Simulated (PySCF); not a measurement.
# Computed structure and properties of [RaF3(H2O)]−

System: [RaF3(H2O)]− (singlet); start: displaced along the imaginary mode (C1). Method: PySCF 2.14.0, RKS PBE0, Ra CRENBL with ECP78, F def2-SVP, O def2-SVP, H def2-SVP; non-relativistic Hamiltonian with scalar-relativistic core potentials where named; density fitting; no spin-orbit coupling.

Input of the relaxation:

```python
mol = gto.M(atom='''
Ra     0.15827    -0.00814     0.00817
F      1.29152     1.08315     1.81906
F     -2.26807    -0.40001     0.41719
F      1.29184    -1.81891    -1.08493
O     -2.29941     1.36508    -1.35585
H     -2.46504     1.14346    -0.37715
H     -2.48078     0.42665    -1.64075''',
    basis={'Ra': 'CRENBL', 'F': 'def2-SVP', 'O': 'def2-SVP', 'H': 'def2-SVP'},
    ecp={'Ra': 'CRENBL'},
    charge=-1, spin=0)
mf = dft.RKS(mol, xc='PBE0')
mf.grids.atom_grid = (50, 194)
mf = mf.density_fit()  # fitting sets: Ra AutoAux, F def2-universal-JKFIT, O def2-universal-JKFIT, H def2-universal-JKFIT
mf.conv_tol = 1e-08; mf.max_cycle = 55
mf.kernel(dm0)  # dm0: converged density of the start geometry
# quasi-Newton relaxation in Cartesian coordinates to a largest gradient under 0.00045 Eh/bohr, steps kept in the point group
```

Run from Python with OMP_NUM_THREADS=2; the lines above give its settings. Where DIIS fails, smearing, a level shift and second-order steps follow.
It took 2.7 min on 2 threads of Intel(R) Xeon(R) Platinum 8488C (Sapphire Rapids), with other jobs on the host, from the converged density of the start.

Course of the relaxation:

```tsv
step	energy above end (eV)	largest force component within the symmetry (eV/Å)
0	0.3061	1.380
1	0.2259	0.344
2	0.1669	1.097
3	0.1063	0.980
4	0.0804	0.194
5	0.0665	0.184
6	0.0508	0.185
7	0.0367	0.211
23	0.0011	0.027
24	0.0008	0.031
25	0.0005	0.020
26	0.0002	0.046
27	0.0001	0.026
28	0.0000	0.011
```
(The steps between are left out.)

Relaxed geometry (C1):

```xyz
7

Ra    0.0642    0.1169    0.2781
F     1.6140    1.0353    1.8806
F    -2.4390   -0.1625    0.7214
F     0.9149   -1.5067   -1.2638
O    -2.1806    1.1615   -1.3175
H    -2.4783    0.6293   -0.4848
H    -2.2669    0.5174   -2.0282
```

| contact | Å |
| --- | --- |
| Ra1–F2 (F) | 2.411 |
| Ra1–F3 (F) | 2.557 |
| Ra1–F4 (F) | 2.395 |
| Ra1–H6 (H2O) | 2.704 |

Short contacts between ligands at the end: H6···F3 1.44 Å.

On the finer grid (75, 302):

* HOMO: -3.05 eV
* LUMO: 2.88 eV
* Dipole about the centre of mass: 1.51 D
* Set of Mulliken populations of Ra1 outside the core potential: s 2.11, p 6.25, d 0.77
* D3(BJ) dispersion energy (not in the energies): -0.081 eV

```tsv
atom	Mulliken (e)	Löwdin (e)	spin (e)
Ra1	0.87	0.65	0.00
F2	-0.62	-0.55	0.00
F3	-0.59	-0.49	0.00
F4	-0.62	-0.55	0.00
O5	-0.41	-0.17	0.00
H6	0.21	0.04	0.00
H7	0.16	0.07	0.00
```

No frequency check is given for this geometry.

Taking off one F (charge -1, singlet; the rest: singlet) in vacuum, both parts rigid, costs 4.78 eV; the small basis without counterpoise inflates it.

Rigid scan of F along the line from its metal:

(distance to F2 (Å), energy (eV)): (2.11, 0.621), (2.21, 0.236), (2.31, 0.052), (2.41, 0.000), (2.51, 0.042), (2.61, 0.143), (2.81, 0.438), (3.11, 0.947), (3.51, 1.578), (4.01, 2.202)

Taking off one H2O (charge 0, singlet; the rest: singlet) in vacuum, both parts rigid, costs 1.46 eV; the small basis without counterpoise inflates it.

Rigid scan of H2O along the line from its metal:

(distance to O5 (Å), energy (eV)): (2.65, 0.253), (2.75, 0.100), (2.85, 0.023), (2.95, 0.000), (3.05, 0.017), (3.15, 0.063), (3.35, 0.203), (3.65, 0.456), (4.05, 0.755), (4.55, 1.019)

One start shape was tried, so this needn't be the lowest isomer.
